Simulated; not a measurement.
The gradient vanishes at this geometry of HfH2(OH)2.

```xyz
7

Hf    -0.2981    -0.3622    -0.0347
O      1.5999    -0.6431    -0.0311
H      2.5448    -0.4592    -0.0037
O     -0.9449     1.4382     0.1120
H     -0.9486     2.3979     0.1918
H     -0.9530    -1.0522    -1.6472
H     -1.0000    -1.3198     1.4130
```
Charge 0, spin multiplicity 1.

Task: A frequency calculation with PBE/def2-TZVP with def2 ECPs, restricted follows. What does it show?

Result: Minimum. Harmonic wavenumbers (cm⁻¹): 145, 235, 245, 266, 307, 344, 512, 526, 612, 699, 708, 1636, 1667, 3853, 3856. Spin–orbit coupling is left out, which matters for heavy atoms.
